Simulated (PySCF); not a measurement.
**Working out the ionisation energy of Po**

Po [Xe] 4f14 5d10 6s2 6p4 (3P) → Po⁺ [Xe] 4f14 5d10 6s2 6p3 (4S). Computed with PySCF 2.14 in aug-cc-pVQZ-PP with ECP60MDF (7s7p5d3f2g, 92 functions), with scalar relativity through the core potential. Frozen: 5s2 5p6 5d10. Energies in hartree (1 hartree = 27.21139 eV):

| part | Po (lower) | Po⁺ (upper) |
| --- | --- | --- |
| UHF | -236.726880 | -236.459915 |
| MP2 opposite-spin | -0.065920 | -0.042000 |
| MP2 same-spin | -0.018537 | -0.015574 |

Q: What does Hartree-Fock give?

A: (-236.459915) − (-236.726880) = 0.266965 hartree = 7.264 eV.

Q: What do MP2 and SCS-MP2 (6/5 opposite-spin, 1/3 same-spin) give?

A: The opposite-spin parts differ by 0.651 eV and the same-spin parts by 0.081 eV. MP2: 7.264 + (0.651) + (0.081) = 7.996 eV. SCS-MP2: 7.264 + 1.2 × (0.651) + (0.081)/3 = 8.072 eV.

Reference: 8.418 eV (measured; NIST Atomic Spectra Database, ionization energies), between the lowest levels; spin-orbit coupling is absent from the calculation.

What remains against the reference includes basis incompleteness, the frozen core and correlation beyond second order.
